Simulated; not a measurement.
Two structures, one formula

Two relaxed structures of C2H5NSi, closed shell (PBE0-D4/def2-TZVP; forces vanish, vibrations not checked).

A:

C1  (-0.312, 1.571, -0.703)
Si2  (-0.452, 0.104, -1.627)
C3  (0.025, -1.047, 0.996)
N4  (0.349, -0.989, -0.233)
H5  (-0.688, 2.505, -1.117)
H6  (0.226, 1.700, 0.235)
H7  (1.043, -1.673, -0.525)
H8  (0.488, -1.755, 1.680)
H9  (-0.738, -0.363, 1.356)
(Å)

B:

```
9
angstrom
C 0.0477 -1.0085 0.9984
Si -0.3456 0.1180 -1.6089
C 0.4052 -1.0157 -0.2871
N -0.3243 1.5701 -0.7108
H -0.7136 2.4261 -1.0725
H 0.0875 1.6876 0.2040
H 1.0548 -1.8284 -0.6160
H 0.4003 -1.7513 1.7104
H -0.6387 -0.2646 1.3976
```

Basis: def2-TZVPP; cores frozen in the correlated methods. B3LYP uses VWN-RPA correlation.

Which structure is lower at CCSD(T), and by how much? (Judge from chemistry; the value comes from the calculation.)

Computed: B, by 159.5 kJ/mol (electronic energy, against the other). By their contacts, A is C₂H₅NSi ([CH2][NH][Si][CH2]) and B is C₂H₅NSi ([CH2][CH][Si][NH2]).

All methods give the same order:

```csv
method,E(B) − E(A) (kJ/mol)
PBE-D4,-142.7
r2SCAN-D4,-151.7
PBE0-D4,-159.6
B3LYP-D4,-158.1
wB97M-V,-169.2
HF,-186.3
MP2,-165.0
CCSD,-167.6
CCSD(T),-159.5
```

T1 diagnostic: at most 0.019. The restricted Hartree–Fock reference is unstable towards an unrestricted one at one or more of these structures.

Labels in which every atom is bracketed show which atoms are joined, not bond orders.

For scale, one of the runs: CCSD(T)/def2-TZVPP, 205 basis functions, launched by `dft run in.yaml --threads 2 --pin off --events-out ev --progress --plain --max-ram 4352MiB`. Hardware: 2 CPU threads of an Arm Neoverse V1, shared host. Wall time 100 s; peak host memory 2.6 GiB.
